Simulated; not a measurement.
Reactions of C2H6AlBClN (`CB(Cl)[C](=N)[AlH2]`).

Program: an electronic-structure code. Geometries: PBE0-D4/def2-TZVP. ΔE: electronic, gas phase. CCSD(T)/CBS adds triple-zeta CCSD(T) − MP2 to the extrapolated MP2 energy (def2 sets, frozen cores). This one scheme is used for every species, atoms too. Functionals use def2-TZVPP. No spin–orbit coupling; open shells (•) take unrestricted orbitals. Spin–orbit coupling would lower the free atoms: a little for Al, B, C, Cl. For Br, Se outer-core shells are correlated without core-valence functions, so the limit isn't a true one: a few kJ/mol of doubt a bond, and 10 to 20 or more in all where bonds break to atoms. Scalar relativity is left out up to krypton. Each species was taken in one conformer, which may not be the lowest. Close contacts that the SMILES don't draw, and that count in the energies: Al···Cl 2.61 Å in `CB(Cl)[C](=N)[AlH2]`.

| reaction | r2SCAN-D4 (kJ/mol) | HF/CBS(def2) (kJ/mol) |
| --- | --- | --- |
| `CB(Cl)[C](=N)[AlH2]` + H₂Se → `CB(Cl)[SeH]` + `N=[CH][AlH2]` | -47 | -61 |
| `CB(Cl)[C](=N)[AlH2]` + ethanol → `CCOB(C)Cl` + `N=[CH][AlH2]` | -123 | -151 |
| `CB(Cl)[C](=N)[AlH2]` + HBr → `CB(Cl)Br` + `N=[CH][AlH2]` | -54 | -75 |
| `CB(Cl)[C](=N)[AlH2]` + propene → `C=C(C)[C](=N)[AlH2]` + `CBCl` | 31 | 26 |
| `CB(Cl)[C](=N)[AlH2]` + `N=C=O` → `CB(Cl)N=C=O` + `N=[CH][AlH2]` | -82 | -117 |
| `CB(Cl)[C](=N)[AlH2]` + CH₃NH₂ → `CNB(C)Cl` + `N=[CH][AlH2]` | -114 | -137 |
| `CB(Cl)[C](=N)[AlH2]` → Al• + B• + 2 C• + Cl• + 6 H• + N• | 4360 | 3158 |
| `CB(Cl)[C](=N)[AlH2]` + H₂O → `N=[C](O)[AlH2]` + `CBCl` | 5 | -16 |
| `CB(Cl)[C](=N)[AlH2]` + `[SiH3]N[SiH3]` → `CB(Cl)N([SiH3])[SiH3]` + `N=[CH][AlH2]` | -84 | -94 |

(1) Give the CCSD(T)/CBS values in the same order. (Best estimate.)

Largest T1 diagnostic: 0.018, for Al•.

Answers

(1) Computed: -54, -129, -60, 28, -85, -121, 4321, 18, -93 kJ/mol.

Wall times of runs on species here (2 to 15 atoms): PBE0-D4/def2-TZVPP single point (19 runs), 0.2 to 25 s each on 2 to 4 threads, plus one NVIDIA H100 GPU for 2 of the runs; PBE0-D4/def2-TZVP vibrational analysis (16 runs), 0.8 s to 5.3 min each on 2 to 4 threads, plus one NVIDIA H100 GPU for one of the runs. They ran on various AMD EPYC, Arm Neoverse and Intel Xeon processors (where recorded). Some hosts and some GPUs were shared, so the times are rough. The program was a development build.
